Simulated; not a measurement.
Ionisation ladder of scandium, from Sc to Sc20+. Each ion is in the ground configuration listed by NIST, and IE = E(next ion) - E(this ion), with E = 0 for the bare nucleus. All-electron calculation, scalar-relativistic Kohn-Sham, exchange-only LDA, spin-polarised, spherical densities, point nucleus; open shells are filled with parallel spins first. Program: a radial shooting solver on a logarithmic mesh with Libxc functionals.

| species | configuration | E (hartree) | IE, Delta-SCF (eV) | -e(HOMO) (eV) | HOMO | <r> HOMO (bohr) | IE, NIST (eV) | kind | error (eV) |
|---|---|---|---|---|---|---|---|---|---|
| Sc | [Ar] 3d1 4s2 | -760.65440 | 5.428 | 2.672 | 3d up | 1.89 | 6.561 | exp. | -1.134 |
| Sc+ | [Ar] 3d1 4s1 | -760.45494 | 12.741 | 9.547 | 3d up | 1.76 | 12.800 | exp. | -0.059 |
| Sc2+ | [Ar] 3d1 | -759.98671 | 23.846 | 17.214 | 3d up | 1.59 | 24.757 | exp. | -0.911 |
| Sc3+ | [Ar] | -759.11040 | 71.730 | 62.887 | 3p | 1.13 | 73.489 | exp. | -1.759 |
| Sc4+ | [Ne] 3s2 3p5 | -756.47435 | 89.940 | 80.729 | 3p down | 1.09 | 91.95 | semi-emp. | -2.010 |
| Sc5+ | [Ne] 3s2 3p4 | -753.16913 | 108.63 | 99.257 | 3p down | 1.06 | 110.68 | semi-emp. | -2.0 |
| Sc6+ | [Ne] 3s2 3p3 | -749.17698 | 135.42 | 124.88 | 3p up | 1.02 | 138.0 | semi-emp. | -2.6 |
| Sc7+ | [Ne] 3s2 3p2 | -744.20042 | 156.91 | 146.09 | 3p up | 0.990 | 158.1 | semi-emp. | -1.2 |
| Sc8+ | [Ne] 3s2 3p1 | -738.43395 | 178.75 | 167.83 | 3p up | 0.964 | 180.0 | exp. | -1.3 |
| Sc9+ | [Ne] 3s2 | -731.86508 | 223.11 | 212.96 | 3s | 0.928 | 225.18 | semi-emp. | -2.1 |
| Sc10+ | [Ne] 3s1 | -723.66607 | 249.57 | 239.05 | 3s up | 0.908 | 249.80 | semi-emp. | -0.2 |
| Sc11+ | [Ne] | -714.49457 | 684.45 | 649.63 | 2p | 0.302 | 687.4 | exp. | -2.9 |
| Sc12+ | [He] 2s2 2p5 | -689.34162 | 755.14 | 719.69 | 2p down | 0.295 | 758 | semi-emp. | -2.6 |
| Sc13+ | [He] 2s2 2p4 | -661.59070 | 826.19 | 790.85 | 2p down | 0.288 | 833 | semi-emp. | -7.0 |
| Sc14+ | [He] 2s2 2p3 | -631.22883 | 927.98 | 888.62 | 2p up | 0.279 | 927 | semi-emp. | +1.5 |
| Sc15+ | [He] 2s2 2p2 | -597.12613 | 1007.7 | 967.75 | 2p up | 0.273 | 1008.6 | semi-emp. | -0.9 |
| Sc16+ | [He] 2s2 2p1 | -560.09487 | 1087.5 | 1047.8 | 2p up | 0.268 | 1093.5 | semi-emp. | -6.0 |
| Sc17+ | [He] 2s2 | -520.13033 | 1204.2 | 1174.4 | 2s | 0.306 | 1213.1 | semi-emp. | -8.9 |
| Sc18+ | [He] 2s1 | -475.87656 | 1285.0 | 1254.5 | 2s up | 0.302 | 1288.0 | theory | -2.9 |
| Sc19+ | [He] | -428.65225 | 5654.0 | 5529.5 | 1s | 0.0724 | 5674.9 | theory | -20.9 |
| Sc20+ | 1s1 | -220.87169 | 6010.2 | 5882.0 | 1s up | 0.0711 | 6033.8 | theory | -23.5 |

Reference values: NIST Atomic Spectra Database (exp. = measured, semi-emp. = semi-empirical, theory = theoretical value adopted there). Errors are taken from the NIST values before rounding. The ionisation energy per charge of the ion left behind rises most, in proportion, at Sc19+ ([He]), from 67.634 to 282.70 eV. Against the entries that are not theoretical the mean signed error is -1.9 % and the largest -17.3 %. Open shells are spherical and high-spin; term and fine-structure splittings are not resolved.

Cost: 21 timed runs behind this took 0.01 to 0.15 s of wall time each (median 0.08 s), on one thread (processor not recorded).
